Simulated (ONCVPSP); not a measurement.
Pseudopotential generation for xenon: ONCV, PBE, fully relativistic.

- Element: Xe (Z = 54)
- Generator: ONCVPSP 4.0.1
- Type: optimised norm-conserving Vanderbilt (ONCV)
- Functional: PBE
- Relativity: fully relativistic
- Frozen core: [Kr] 4d10
- Valence charge: 8
- Reference configuration: 5s2 5p4 (charge +2)
- Partial waves: 5s: rc 1.30 bohr, ncon 5, nbas 9, qcut 4.2 1/bohr, 2 projectors, debl 2.3 Ha; 5p: rc 1.70 bohr, ncon 4, nbas 7, qcut 5 1/bohr, 2 projectors, debl 2.6 Ha
- Local potential: polynomial inside 0.95 bohr (lpopt 5, dvloc0 1 Ha)
- Core correction: Teter function, fcfact 2.25, rcfact 1.6

Open shells are filled in proportion to 2j + 1.

Does the generator finish with these settings?

No. ONCVPSP 4.0.1 stopped with "optimize: ERROR ps0norm > uunorm, code will stop": the continuity conditions at rc already need more norm inside rc than the all-electron wave has, so norm conservation cannot be met. It happened in the s channel.

Run time: the ONCVPSP run behind this lasted 0.31 s of wall time on one thread (processor not recorded).
